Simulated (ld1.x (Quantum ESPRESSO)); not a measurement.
**Building the ultrasoft potential for Os (PBE, scalar-relativistic).**

| Quantity | Value |
| --- | --- |
| Element | osmium (Os) |
| Generator | ld1.x (Quantum ESPRESSO) 7.5 |
| Type | ultrasoft |
| Functional | PBE |
| Relativity | scalar-relativistic |
| Frozen core | [Kr] 4d10 4f14 |
| Valence charge | 16 |
| Reference configuration | 5s2 5p6 5d6 6s1.5 6p0.5 |
| Partial waves | 5s (bound): rcut 1.50, rcutus 1.85 bohr; 6s (bound): rcut 1.50, rcutus 1.85 bohr; 5p (bound): rcut 1.55, rcutus 1.60 bohr; 6p (bound): rcut 1.55, rcutus 1.60 bohr; 5d (bound): rcut 1.30, rcutus 1.65 bohr; 5d channel at -0.2 Ry: rcut 1.30, rcutus 1.65 bohr |
| Local potential | all-electron potential smoothed inside 1.75 bohr (lloc = -1) |
| Core correction | none |
| Augmentation charge | PSQ, radius 1.05 bohr |

All-electron outer shells of the reference configuration (PBE, scalar-relativistic, ld1.x):

| shell | level (eV) | outermost node (bohr) | outermost maximum (bohr) |
| --- | --- | --- | --- |
| 4d | -273.79 | 0.21 | 0.44 |
| 5s | -92.49 | 0.51 | 0.91 |
| 4f | -52.91 | – | 0.40 |
| 5p | -51.78 | 0.55 | 1.03 |
| 5d | -7.13 | 0.60 | 1.36 |
| 6s | -6.79 | 1.20 | 2.45 |
| 6p | -1.73 | 1.43 | 3.47 |

Problem. Does this generation succeed?

Solution. No. ld1.x (Quantum ESPRESSO) 7.5 stopped with "chargeps: negative rho": the spherical valence density built from the smooth waves and the augmentation charge turned negative at some radius.

The calculation behind this lasted 0.2 s of wall time on one thread (processor not recorded).
